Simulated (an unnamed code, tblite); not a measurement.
Cost and result up the ladder for Mn(C5H4F)2 (C10H8F2Mn) (21 atoms). Charge 0, multiplicity 6. Geometry: r2SCAN-D4/def2-SVP.

```csv
atom,x (Å),y (Å),z (Å)
Mn1,-0.392,0.342,0.431
C2,-0.048,0.565,-2.040
F3,0.014,-0.480,-2.872
C4,-1.245,1.205,-1.645
C5,-0.865,2.234,-0.720
C6,0.556,2.189,-0.564
C7,1.065,1.133,-1.379
H8,-2.247,0.976,-2.007
H9,-1.534,2.984,-0.291
H10,1.155,2.875,0.038
H11,2.100,0.801,-1.471
C12,1.185,-1.581,0.756
F13,2.381,-1.662,0.164
C14,0.941,-0.928,1.985
C15,-0.469,-1.036,2.228
C16,-1.055,-1.744,1.131
C17,-0.020,-2.072,0.203
H18,1.691,-0.467,2.629
H19,-0.985,-0.722,3.137
H20,-2.105,-2.031,1.043
H21,-0.122,-2.580,-0.756
```

The unnamed code on 8 threads of Arm Neoverse N1 on a shared host; xTB runs through tblite. Times are rough, summed over both states, and most runs start from the orbitals of an earlier one. PBE0-D4/def2-TZVP serves as the yardstick here, not as an exact answer. The other state is a doublet at its own geometry.

The xTB rows come from tblite. HSE06 is defined as in plane-wave codes, on full-range PBE exchange.

Run but left out: HF/STO-3G, MP2/def2-TZVP (doublet: ⟨S²⟩ 0.93 to 1.92, where a pure state has 0.75).

xTB has no spin-polarisation term.

```tsv
level	functions	wall time	doublet − sextet (eV)	difference from PBE0-D4/def2-TZVP (eV)
GFN2-xTB	65	-	-2.17	-2.49
GFN1-xTB	73	-	-2.88	-3.19
PBE-D4/def2-TZVP (with forces)	465	48 s	-0.97	-1.28
r2SCAN-D4/def2-TZVP	465	96 s	-0.23	-0.54
HSE06-D4/def2-TZVP	465	3.6 min	0.34	0.03
PBE0-D4/def2-TZVP (with forces)	465	3.7 min	0.32	0.00
```
